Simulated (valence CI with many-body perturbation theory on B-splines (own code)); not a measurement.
**No⁵²⁺: one-electron terms**

Computed by valence CI with perturbative core correlation (CI+MBPT): four valence electrons over a frozen Dirac-Fock core [Kr] 4d10, a basis of 8 s, 8 p, 9 d, 9 f, 6 g, 3 h, 2 i functions for each j, with the one-electron correlation potential Σ1 (screened to all orders), the two-electron term Σ2, the three-electron term Σ3, Breit, model QED; selected single and double excitations, second order for the rest, scaled by the run's own slope (own B-spline code, finite nucleus).

The last digits are not significant, and no measured levels were compared; by estimate large intervals hold to a few tenths of a per cent, small ones and those within an open d or f shell to about a per cent. Core correlation moves these levels by up to 13000 cm⁻¹, and in measured spectra 5 to 20 % of such shifts remained as error; rates that hang on mixing are uncertain with them. Only levels of the ground parity were solved; by the run's estimate the other parity begins above the list, which can be wrong where configurations are misplaced.

These are the spectroscopic orbitals of the CI (the correlating ones are not listed), shaped by the core and the other valence electrons. h is the expectation value of the core's Dirac-Fock operator, without the valence repulsion; Σ1 is computed up to l = 3 at one energy for each symmetry, that of its lowest orbital but kept below the first core excitation, so for empty shells it is not the orbital's own correlation shift; Breit and QED include the response of the core.

```tsv
Orbital	h (hartree)	Σ1 (cm⁻¹)	Breit (cm⁻¹)	QED (cm⁻¹)	⟨r⟩ (bohr)
5s1/2	-94.231	-22250	19527	14515	0.4612
6s1/2	-60.437	-7764	9617	7298	0.7203
7s1/2	-42.152	-3908	5493	4271	1.033
5p1/2	-90.749	-21824	29368	2317	0.4647
6p1/2	-58.599	-8007	15210	1225	0.7260
7p1/2	-41.053	-4064	8633	721	1.044
5p3/2	-83.281	-15555	13610	2704	0.5094
6p3/2	-54.717	-6484	7338	1477	0.7793
7p3/2	-38.764	-3448	5039	885	1.108
5d3/2	-78.065	-16733	11486	-603	0.5103
6d3/2	-51.892	-7096	6392	-317	0.7889
7d3/2	-37.064	-3813	3865	-186	1.126
5d5/2	-76.622	-15497	7609	-13.6	0.5212
6d5/2	-51.119	-6641	4185	6.6	0.8018
7d5/2	-36.599	-3580	2584	8.7	1.141
4f5/2	-117.48	-33501	9891	-2240	0.2569
5f5/2	-70.674	-17010	4520	-747	0.5072
4f7/2	-116.43	-31969	3410	-1476	0.2607
5f7/2	-70.242	-16346	1887	-459	0.5112
5g7/2	-65.055		148	-318	0.4788
5g9/2	-64.92		-839	-204	0.4807
```

Among the shells of the start configuration 4f4, Σ1 is largest in size for 4f5/2, where it is 0.13 % of h.

Lowest root of each symmetry, sizes in configuration state functions:

```
 J  Parity  Roots  Reference  Variational  Second order  Change by selected CI (cm⁻¹)  Change by second order (cm⁻¹)
 0    even      4         14         9581          7592                        -12090                             -2
 1    even      5         30        22462         10707                         -7633                             -4
 2    even     11         52        24720         26289                         -9229                            -24
 3    even      9         54        23222         38634                         -7976                            -72
 4    even     12         59        23898         42718                         -7448                            -62
 5    even      9         48        23256         41040                         -6281                            -56
 6    even      8         39        23589         34042                         -6756                            -63
 7    even      6         25        23274         24132                         -6661                            -50
 8    even      6         18        23977         12627                         -6720                            -14
 9    even      2          7        17764          8269                         -6453                             -7
10    even      2          3        13289          4117                         -6818                             -4
```

Timing: the run behind this took 4.4 min (wall time) on one thread of Intel Xeon at 2.3 GHz. The host was shared with other jobs.
